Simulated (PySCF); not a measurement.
Method: PBE0-D4/def2-TZVP in PySCF. Isolated molecules, 0 K electronic values unless said otherwise. One relaxed conformer stands for a flexible species; it need not be the lowest. Excitations are Tamm–Dancoff values on a coarser integration grid. The basis has no diffuse functions, so Rydberg states are missing or too high.

Reference species (SMILES): `C(/C)=C/N` (neutral, multiplicity 1).

| Item | Result |
|---|---|
| S1 excitation (TDA) | 5.46 eV |
| S1–T1 gap (TDA) | 1.39 eV |

Changed species: `C(=C\C)/N`.

Task: What does the change do to the S1 excitation (TDA) and S1–T1 gap (TDA)?

Result: the S1 excitation (TDA) rises by 0.18 eV, to 5.64 eV; the S1–T1 gap (TDA) goes up by 0.23 eV, to 1.62 eV.
